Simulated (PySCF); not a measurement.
`InChI=1S/CH11AsSi3/c2-5(4)1-3/h5H,1-2H2,3-4H3/t5-/m0/s1`

Molfile (atoms numbered from 1):
```
CH11AsSi3
     RDKit          3D

 16 15  0  0  0  0  0  0  0  0999 V2000
    2.6635    0.3867   -0.4043 Si  0  0  0  0  0  4  0  0  0  0  0  0
    0.9111   -0.1487   -0.8944 C   0  0  0  0  0  0  0  0  0  0  0  0
   -0.3347   -0.2826    0.5567 Si  0  0  2  0  0  4  0  0  0  0  0  0
   -2.3440   -1.1963   -0.1976 Si  0  0  0  0  0  4  0  0  0  0  0  0
   -0.4686    1.8260    1.5759 As  0  0  0  0  0  3  0  0  0  0  0  0
    3.5064    0.4868   -1.6005 H   0  0  0  0  0  0  0  0  0  0  0  0
    2.5986    1.6980    0.2579 H   0  0  0  0  0  0  0  0  0  0  0  0
    3.2388   -0.6044    0.5088 H   0  0  0  0  0  0  0  0  0  0  0  0
    0.5174    0.5633   -1.6231 H   0  0  0  0  0  0  0  0  0  0  0  0
    0.9622   -1.1084   -1.4084 H   0  0  0  0  0  0  0  0  0  0  0  0
    0.2949   -1.1952    1.5448 H   0  0  0  0  0  0  0  0  0  0  0  0
   -2.9985   -0.3314   -1.1880 H   0  0  0  0  0  0  0  0  0  0  0  0
   -3.3051   -1.3599    0.8987 H   0  0  0  0  0  0  0  0  0  0  0  0
   -2.2041   -2.5105   -0.8315 H   0  0  0  0  0  0  0  0  0  0  0  0
   -1.7089    1.4257    2.3239 H   0  0  0  0  0  0  0  0  0  0  0  0
   -1.3367    2.3600    0.4698 H   0  0  0  0  0  0  0  0  0  0  0  0
  1  2  1  0
  2  3  1  0
  3  4  1  0
  3  5  1  0
  1  6  1  0
  1  7  1  0
  1  8  1  0
  2  9  1  0
  2 10  1  0
  3 11  1  1
  4 12  1  0
  4 13  1  0
  4 14  1  0
  5 15  1  0
  5 16  1  0
M  END
```

Method used: GIAO HSE06/cc-pVDZ magnetisability, rotational g tensor and spin-rotation constants, non-relativistic, gas phase (PySCF). Geometry: GFN2-xTB.

The calculation is non-relativistic, which matters for the atoms heavier than Zn.

Question: Give the nuclear spin-rotation constants along the inertial axes (H = +C I·J) beside the isotropic shieldings.

Answer: Rotational constants 1.2611, 1.0362, 0.5987 GHz. A star marks the isotopologue with that one atom substituted, in its own axes.
| atom | isotope | Caa (kHz) | Cbb (kHz) | Ccc (kHz) | mean (kHz) | σ (ppm) |
| --- | --- | --- | --- | --- | --- | --- |
| As5 | 75As | 1.183 | 0.869 | 0.423 | 0.825 | 2083.8 |
| H6 | 1H | -0.038 | -0.062 | -0.033 | -0.044 | 27.6 |
| H7 | 1H | -0.113 | 0.035 | -0.053 | -0.044 | 27.6 |
| H8 | 1H | -0.113 | -0.097 | 0.020 | -0.063 | 27.9 |
| H9 | 1H | -0.138 | -0.130 | 0.002 | -0.089 | 31.8 |
| H10 | 1H | -0.136 | 0.002 | -0.073 | -0.069 | 31.5 |
| H11 | 1H | -0.108 | -0.095 | 0.023 | -0.060 | 27.2 |
| H12 | 1H | -0.111 | -0.104 | 0.017 | -0.066 | 28.3 |
| H13 | 1H | -0.017 | -0.080 | -0.042 | -0.046 | 28.3 |
| H14 | 1H | -0.119 | 0.031 | -0.056 | -0.048 | 28.1 |
| H15 | 1H | -0.006 | -0.101 | -0.063 | -0.056 | 30.0 |
| H16 | 1H | -0.123 | -0.105 | -0.006 | -0.078 | 30.1 |
| Si1 | 29Si* | -0.568 | -0.504 | -0.284 | -0.452 | 481.8 |
| C2 | 13C* | 0.132 | 0.077 | 0.047 | 0.085 | 205.6 |
| Si3 | 29Si* | -0.619 | -0.510 | -0.317 | -0.482 | 457.2 |
| Si4 | 29Si* | -0.541 | -0.460 | -0.274 | -0.425 | 504.3 |

For the geometry as given, no vibrational averaging.

The PySCF run behind this (16 atoms in its input) needed 42 s of wall time on one thread of Intel Xeon 6975P-C, with a peak memory of 0.94 GiB. The host was shared, so the time is rough.
